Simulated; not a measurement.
Species: the praseodymium ion Pr+. Configuration: [Xe] 4f3 6s0.75 7s0.25 (fractional occupations, a model configuration). All-electron calculation, Dirac Kohn-Sham, exchange-only B88, spin-unpolarised, spherical densities, finite nucleus; open shells fill j = l - 1/2 first; Fermi nuclear charge, rms radius 4.8919 fm. Program: a radial shooting solver on a logarithmic mesh with Libxc functionals.

Unscreened Slater integrals over Kohn-Sham orbitals (eV). Large and small components are both included. Empty in this configuration: 4f7/2.

F0(7s1/2,7s1/2): 2.6494
F0(7s1/2,4f5/2): 3.6163
G3(7s1/2,4f5/2): 0.078346
F0(7s1/2,6s1/2): 3.2854
G0(7s1/2,6s1/2): 0.20405
F0(7s1/2,5p3/2): 3.5512
G1(7s1/2,5p3/2): 0.11668
F0(7s1/2,4f7/2): 3.6139
G3(7s1/2,4f7/2): 0.080166
F0(4f5/2,4f5/2): 22.165
F2(4f5/2,4f5/2): 9.9566
F4(4f5/2,4f5/2): 6.1423
F0(4f5/2,6s1/2): 7.6987
G3(4f5/2,6s1/2): 0.42044
F0(4f5/2,5p3/2): 15.742
F2(4f5/2,5p3/2): 5.8897
G2(4f5/2,5p3/2): 3.6478
G4(4f5/2,5p3/2): 2.6885
F0(4f5/2,4f7/2): 21.986
F2(4f5/2,4f7/2): 9.8614
F4(4f5/2,4f7/2): 6.0811
G2(4f5/2,4f7/2): 9.8476
G4(4f5/2,4f7/2): 6.0730
G6(4f5/2,4f7/2): 4.3404
F0(6s1/2,6s1/2): 5.9894
F0(6s1/2,5p3/2): 7.4079
G1(6s1/2,5p3/2): 0.62850
F0(6s1/2,4f7/2): 7.6872
G3(6s1/2,4f7/2): 0.43561
F0(5p3/2,5p3/2): 13.652
F2(5p3/2,5p3/2): 7.3345
F0(5p3/2,4f7/2): 15.671
F2(5p3/2,4f7/2): 5.9045
G2(5p3/2,4f7/2): 3.6971
G4(5p3/2,4f7/2): 2.7175
F0(4f7/2,4f7/2): 21.809
F2(4f7/2,4f7/2): 9.7689
F4(4f7/2,4f7/2): 6.0217
F6(4f7/2,4f7/2): 4.3031

Run time: the run behind this needed 0.19 s of wall time on one thread (processor not recorded).
